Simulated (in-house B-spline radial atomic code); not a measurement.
# Ionising the californium ion Cf⁸⁺ with different functionals

Computed with an all-electron radial atomic-structure program (B-spline basis): four-component Dirac-Coulomb Hamiltonian, Fermi nucleus of rms radius 5.84348 fm, spin-restricted, spherical fractional occupations for the functionals, and exact exchange of hybrids averaged over the configuration. The ionisation energy is the difference of two self-consistent energies, [Rn] 5f4 → [Xe] 4f14 5d10 5f7 6s2 6p2, without Breit or QED terms; ε is the level of the shell that loses the electron (mean over j). The two configurations differ by more than the removed electron. The electron is taken from both j subshells in proportion to 2j + 1, so the result is a j average, not the step between ground levels.

| method | rung | ΔSCF (eV) | -ε(6p) (eV) |
| --- | --- | --- | --- |
| PBE0 | global hybrid | 162.84 | 133.32 |
| B3LYP | global hybrid | ? | ? |
| HSE06 | range-separated hybrid | 162.62 | 132.79 |
| CAM-B3LYP | range-separated hybrid | ? | ? |

Q: What does B3LYP give?

A: ΔSCF 163.17 eV, and -ε(6p) = 132.84 eV.

Q: What does CAM-B3LYP give?

A: ΔSCF 163.29 eV, and -ε(6p) = 134.74 eV.

Q: Among the functionals, which spreads more, the ΔSCF values or the orbital energies?

A: The orbital energies: ΔSCF values span about 0.67 eV and the orbital energies 1.94 eV.

Q: How do they compare with the NIST value?

A: NIST lists 133 eV ± 6 (tabulated theory, ground level to ground level). Errors run from +29.62 to +30.29 eV. The correlated functionals all miss on the same side by more than they spread, so the cause is common to them (Breit-QED terms, spin polarisation, the choice among j levels, multiplet and fine-structure energies, or a listed next ion that isn't the cheapest removal here) and closeness doesn't rank the functionals.

Time and hardware: 4 timed runs behind this needed 3.2 to 12 s of wall time each, on one thread (processor not recorded).
